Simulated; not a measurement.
Values are calculated unless marked as measured or tabulated.
Species: Cs IV. Configuration: [Kr] 4d10 5s1 5p5 (not the ground configuration).

Code: a radial shooting solver on a logarithmic mesh with Libxc functionals. Model: Dirac Kohn-Sham, RPBE, spin-unpolarised, spherical densities, finite nucleus; open shells are shared between the two j in proportion to 2j + 1; Fermi nuclear charge, rms radius 4.8041 fm.

Energy parts (eV):
part                      energy
total                 -211909.83
kinetic                225652.18
electron-nucleus      -513683.20
Hartree                 81347.33
exchange-correlation    -5226.14

Orbitals (lengths in bohr, moments of r in powers of bohr; r(90%) holds 90 % of the orbital's charge):
| orbital | occ. | eigenvalue (eV) | <1/r> | r(90%) | <r^4> | <r^2> |
|---|---|---|---|---|---|---|
| 1s1/2 | 2 | -35802.04 | 59.40 | 0.0470 | 2.246e-06 | 0.0009250 |
| 2s1/2 | 2 | -5640.500 | 13.92 | 0.173 | 0.0003768 | 0.01477 |
| 2p1/2 | 2 | -5307.867 | 13.90 | 0.154 | 0.0002392 | 0.01089 |
| 2p3/2 | 4 | -4955.630 | 12.73 | 0.162 | 0.0002913 | 0.01216 |
| 3s1/2 | 2 | -1197.567 | 4.990 | 0.439 | 0.01583 | 0.1020 |
| 3p1/2 | 2 | -1058.685 | 4.901 | 0.434 | 0.01495 | 0.09683 |
| 3p3/2 | 4 | -991.1634 | 4.612 | 0.450 | 0.01738 | 0.1047 |
| 3d3/2 | 4 | -747.3620 | 4.470 | 0.426 | 0.01379 | 0.08706 |
| 3d5/2 | 6 | -733.0273 | 4.396 | 0.431 | 0.01445 | 0.08931 |
| 4s1/2 | 2 | -251.1665 | 2.035 | 0.999 | 0.4326 | 0.5441 |
| 4p1/2 | 2 | -201.2973 | 1.928 | 1.05 | 0.5234 | 0.5897 |
| 4p3/2 | 4 | -187.5174 | 1.835 | 1.09 | 0.6068 | 0.6348 |
| 4d3/2 | 4 | -106.3700 | 1.604 | 1.25 | 1.044 | 0.7946 |
| 4d5/2 | 6 | -104.0700 | 1.581 | 1.26 | 1.096 | 0.8139 |
| 5s1/2 | 1 | -54.6186 | 0.7911 | 2.38 | 14.01 | 3.111 |
| 5p1/2 | 1.66667 | -41.4838 | 0.7014 | 2.68 | 22.43 | 3.893 |
| 5p3/2 | 3.33333 | -39.4789 | 0.6727 | 2.78 | 25.81 | 4.180 |

The highest occupied level is 5p3/2 at -39.479 eV. The density falls to 0.001 e/bohr^3 at r = 3.65 bohr. Summed over all electrons, <r^2> = 38.20 bohr^2, which gives a Langevin (diamagnetic) susceptibility term of -30.3 x 10^-6 cm^3/mol.

Time and hardware: the calculation behind this needed 0.15 s on one thread (processor not recorded).
